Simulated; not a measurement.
`CO[BH][ZnH]` + `BS` → `B[S][ZnH]` + `BOC` at 700 K and 1 bar (cleavage of the Zn–B bond).

Isolated molecules relaxed with PBE0-D4/def2-TZVP; ΔE leaves out vibrations. CBS: MP2 limit from def2 TZ/QZ plus the TZ coupled-cluster correction, frozen cores. This one scheme is used for every species. Scalar relativity is left out up to krypton. Each species was taken in one conformer, which may not be the lowest.

```csv
species,CCSD(T)/CBS energy (Eh),H − E (kJ/mol),S (J/(mol·K))
`CO[BH][ZnH]`,-1919.39909,226.4,421.8
`BS`,-424.38198,115.9,297.3
`B[S][ZnH]`,-2202.78318,127.5,381.6
`BOC`,-141.04597,216.3,339.4
```

H − E and S are ideal-gas, rigid-rotor, harmonic terms from PBE0-D4/def2-TZVP, for one conformer and one mirror image of each species. 1 Eh = 2625.50 kJ/mol, R = 8.31446 J/(mol·K).

Problem. By hand: ΔE, ΔH, ΔS and ΔG.

Solution. ΔE = (-2202.78318) + (-141.04597) − (-1919.39909) − (-424.38198) = -0.04808 Eh = -126.2 kJ/mol. Δ(H − E) = 127.5 + 216.3 − 226.4 − 115.9 = 1.5, so ΔH = -124.7 kJ/mol. ΔS = 381.6 + 339.4 − 421.8 − 297.3 = 1.9 J/(mol·K). ΔG = -124.7 − 700 × (1.9)/1000 = -126.0 kJ/mol.

Problem. By hand: the equilibrium constant, and the temperature at which ΔG would vanish if ΔH and ΔS stayed fixed.

Solution. log₁₀ K = −ΔG/(RT ln 10) = 9.4. ΔH and −TΔS have one sign here, so there is no such temperature. One of them is within its doubt of zero, so this could turn.

The number of gas molecules stays the same, so ΔS is small and ΔH decides. A doubt of 5 kJ/mol in ΔE shifts log₁₀ K by 0.4 here. Other conformers and mirror images would add mixing entropy, several J/(mol·K) or more a flexible species. These are equilibria of isolated gas molecules and say nothing of rates. Largest T1 diagnostic: 0.017 (customary marks: 0.02 for closed shells, 0.045 for open ones).

Wall times of runs on species here (5 to 9 atoms): PBE0-D4/def2-TZVP relaxation (4 runs), 4.1 to 32 s each; PBE0-D4/def2-TZVP vibrational analysis (4 runs), 8 to 85 s each. They ran on 2 to 4 threads of various AMD EPYC and Arm Neoverse processors. The hosts were shared with other jobs. The program was a development build.
